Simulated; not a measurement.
Results of a calculation; reference values are marked as such.
Species: Er2+. Configuration: [Xe] 4f(5/2: 6, 7/2: 6). Level of theory: Dirac Kohn-Sham, BLYP, spin-unpolarised, spherical densities, finite nucleus; Fermi nuclear charge, rms radius 5.2516 fm (a radial shooting solver on a logarithmic mesh with Libxc functionals).

Unscreened Slater integrals over Kohn-Sham orbitals (cm^-1). Large and small components are both included.

integral,value
"F0(4f7/2,4f7/2)",250820
"F2(4f7/2,4f7/2)",115270
"F4(4f7/2,4f7/2)",71605
"F6(4f7/2,4f7/2)",51321
"F0(4f7/2,4f5/2)",253450
"F2(4f7/2,4f5/2)",116670
"F4(4f7/2,4f5/2)",72513
"G2(4f7/2,4f5/2)",116370
"G4(4f7/2,4f5/2)",72332
"G6(4f7/2,4f5/2)",51854
"F0(4f7/2,5p3/2)",155820
"F2(4f7/2,5p3/2)",52325
"G2(4f7/2,5p3/2)",28481
"G4(4f7/2,5p3/2)",21488
"F0(4f7/2,5p1/2)",165450
"G4(4f7/2,5p1/2)",25122
"F0(4f5/2,4f5/2)",256150
"F2(4f5/2,4f5/2)",118130
"F4(4f5/2,4f5/2)",73461
"F0(4f5/2,5p3/2)",156530
"F2(4f5/2,5p3/2)",51855
"G2(4f5/2,5p3/2)",27625
"G4(4f5/2,5p3/2)",20951
"F0(4f5/2,5p1/2)",166280
"G2(4f5/2,5p1/2)",32761
"F0(5p3/2,5p3/2)",129920
"F2(5p3/2,5p3/2)",69562
"F0(5p3/2,5p1/2)",134590
"G2(5p3/2,5p1/2)",71093
"F0(5p1/2,5p1/2)",139950

Timing: the calculation behind this took 0.18 s of wall time on one thread (processor not recorded).
